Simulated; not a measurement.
The same redistribution along the group Ti, Zr, Hf.

Computed with an electronic-structure code on PBE0-D4/def2-TZVP structures; ΔE is electronic, products minus reactants. CCSD(T)/CBS is the MP2 limit (def2-TZVPP, def2-QZVPP) plus CCSD(T) − MP2 in def2-TZVPP, frozen cores. DFT in def2-TZVPP. def2 core potentials past Kr. For Ge, Hf, Ti, Zr outer-core shells are correlated without core-valence functions, which leaves a few kJ/mol of doubt a bond. Scalar relativity is left out up to krypton. One conformer a species, not always the lowest.

| reaction | PBE0-D4 (eV) |
| --- | --- |
| `C#[C][Ti]([F])([F])[F]` + `S[SiH2][GeH3]` → `[F][Ti]([F])([F])[SH]` + `C#C[SiH2][GeH3]` | -0.47 |
| `C#[C][Zr]([F])([F])[F]` + `S[SiH2][GeH3]` → `[F][Zr]([F])([F])[SH]` + `C#C[SiH2][GeH3]` | -0.44 |
| `C#[C][Hf]([F])([F])[F]` + `S[SiH2][GeH3]` → `[F][Hf]([F])([F])[SH]` + `C#C[SiH2][GeH3]` | -0.40 |

(1) Give the CCSD(T)/CBS values in the same order. (An estimate is asked.)

Largest T1 diagnostic: 0.025, for `[F][Ti]([F])([F])[SH]`.

## Answers

(1) The program gave: -0.45, -0.43, -0.38 eV.

Wall times of runs on species here (6 to 10 atoms): PBE0-D4/def2-TZVPP single point (8 runs), 1.4 to 17 s each; CCSD(T)/def2-TZVPP single point (8 runs), 40 s to 3.8 min each. They ran on 2 to 4 threads of various Arm Neoverse and Intel Xeon processors (where recorded). Some hosts were shared, and the program was a development build.
